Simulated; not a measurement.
Results of a calculation; reference values are marked as such.
Mc25+, configuration [Rn] 6d2 7s2 (not the ground configuration).

Code: a radial shooting solver on a logarithmic mesh with Libxc functionals. Model: Dirac Kohn-Sham, PBEsol, spin-unpolarised, spherical densities, point nucleus; open shells fill j = l - 1/2 first.

Energy parts (hartree):
part                        energy
total                  -50917.7148
kinetic                 78062.7304
electron-nucleus      -143735.9966
Hartree                 15457.5693
exchange-correlation     -702.0179

Orbitals (lengths in bohr, moments of r in powers of bohr):
1s1/2: occ. 2; eigenvalue (hartree) -7675.548; <r^2> 0.0001249; <r> 0.009185; <1/r> 209.3; small-component weight 2.25e-01
2s1/2: occ. 2; eigenvalue (hartree) -1603.912; <r^2> 0.001771; <r> 0.03777; <1/r> 56.55; small-component weight 5.59e-02
2p1/2: occ. 2; eigenvalue (hartree) -1553.816; <r^2> 0.001135; <r> 0.02919; <1/r> 55.97; small-component weight 5.61e-02
2p3/2: occ. 4; eigenvalue (hartree) -1085.368; <r^2> 0.002290; <r> 0.04327; <1/r> 29.67; small-component weight 4.11e-02
3s1/2: occ. 2; eigenvalue (hartree) -452.4142; <r^2> 0.01185; <r> 0.1009; <1/r> 19.40; small-component weight 1.96e-02
3p1/2: occ. 2; eigenvalue (hartree) -430.6945; <r^2> 0.01037; <r> 0.09338; <1/r> 19.15; small-component weight 1.96e-02
3p3/2: occ. 4; eigenvalue (hartree) -316.6442; <r^2> 0.01637; <r> 0.1184; <1/r> 12.15; small-component weight 1.51e-02
3d3/2: occ. 4; eigenvalue (hartree) -287.3993; <r^2> 0.01194; <r> 0.1008; <1/r> 12.04; small-component weight 1.50e-02
3d5/2: occ. 6; eigenvalue (hartree) -268.8315; <r^2> 0.01343; <r> 0.1074; <1/r> 11.10; small-component weight 1.41e-02
4s1/2: occ. 2; eigenvalue (hartree) -149.9929; <r^2> 0.05313; <r> 0.2164; <1/r> 8.165; small-component weight 7.74e-03
4p1/2: occ. 2; eigenvalue (hartree) -139.8531; <r^2> 0.05163; <r> 0.2123; <1/r> 7.996; small-component weight 7.62e-03
4p3/2: occ. 4; eigenvalue (hartree) -106.7727; <r^2> 0.07528; <r> 0.2573; <1/r> 5.623; small-component weight 5.91e-03
4d3/2: occ. 4; eigenvalue (hartree) -92.49582; <r^2> 0.07086; <r> 0.2480; <1/r> 5.461; small-component weight 5.68e-03
4d5/2: occ. 6; eigenvalue (hartree) -87.35376; <r^2> 0.07733; <r> 0.2595; <1/r> 5.122; small-component weight 5.34e-03
4f5/2: occ. 6; eigenvalue (hartree) -68.78336; <r^2> 0.06495; <r> 0.2376; <1/r> 4.922; small-component weight 5.00e-03
4f7/2: occ. 8; eigenvalue (hartree) -67.24047; <r^2> 0.06771; <r> 0.2429; <1/r> 4.797; small-component weight 4.86e-03
5s1/2: occ. 2; eigenvalue (hartree) -58.41473; <r^2> 0.1962; <r> 0.4188; <1/r> 3.838; small-component weight 3.11e-03
5p1/2: occ. 2; eigenvalue (hartree) -53.85935; <r^2> 0.2021; <r> 0.4241; <1/r> 3.713; small-component weight 3.00e-03
5p3/2: occ. 4; eigenvalue (hartree) -43.46896; <r^2> 0.2799; <r> 0.4999; <1/r> 2.829; small-component weight 2.37e-03
5d3/2: occ. 4; eigenvalue (hartree) -37.13753; <r^2> 0.2989; <r> 0.5147; <1/r> 2.670; small-component weight 2.17e-03
5d5/2: occ. 6; eigenvalue (hartree) -35.58648; <r^2> 0.3212; <r> 0.5338; <1/r> 2.540; small-component weight 2.06e-03
6s1/2: occ. 2; eigenvalue (hartree) -27.84758; <r^2> 0.6216; <r> 0.7482; <1/r> 2.011; small-component weight 1.35e-03
6p1/2: occ. 2; eigenvalue (hartree) -25.82364; <r^2> 0.6611; <r> 0.7708; <1/r> 1.931; small-component weight 1.28e-03
6p3/2: occ. 4; eigenvalue (hartree) -22.10714; <r^2> 0.8723; <r> 0.8863; <1/r> 1.563; small-component weight 1.04e-03
6d3/2: occ. 2; eigenvalue (hartree) -19.28423; <r^2> 0.9855; <r> 0.9401; <1/r> 1.457; small-component weight 9.39e-04
6d5/2: occ. 0; eigenvalue (hartree) -18.72442; <r^2> 1.044; <r> 0.9676; <1/r> 1.403; small-component weight 9.01e-04
7s1/2: occ. 2; eigenvalue (hartree) -16.12834; <r^2> 1.643; <r> 1.218; <1/r> 1.197; small-component weight 6.86e-04
7p1/2: occ. 0; eigenvalue (hartree) -15.14214; <r^2> 1.763; <r> 1.261; <1/r> 1.152; small-component weight 6.54e-04
7p3/2: occ. 0; eigenvalue (hartree) -13.47160; <r^2> 2.207; <r> 1.411; <1/r> 0.9806; small-component weight 5.62e-04
7d3/2: occ. 0; eigenvalue (hartree) -12.04001; <r^2> 2.516; <r> 1.504; <1/r> 0.9188; small-component weight 5.13e-04
7d5/2: occ. 0; eigenvalue (hartree) -11.77413; <r^2> 2.633; <r> 1.538; <1/r> 0.8927; small-component weight 4.98e-04

The highest occupied level is 7s1/2 at -438.87 eV. The configuration is held as typed, so some empty levels lie below it. Summed over all electrons, <r^2> = 18.79 bohr^2, which gives a Langevin (diamagnetic) susceptibility term of -14.9 x 10^-6 cm^3/mol. The density falls to 0.001 e/bohr^3 at r = 2.19 bohr.

Time and hardware: the calculation behind this took 0.2 s (wall time) on one thread (processor not recorded).
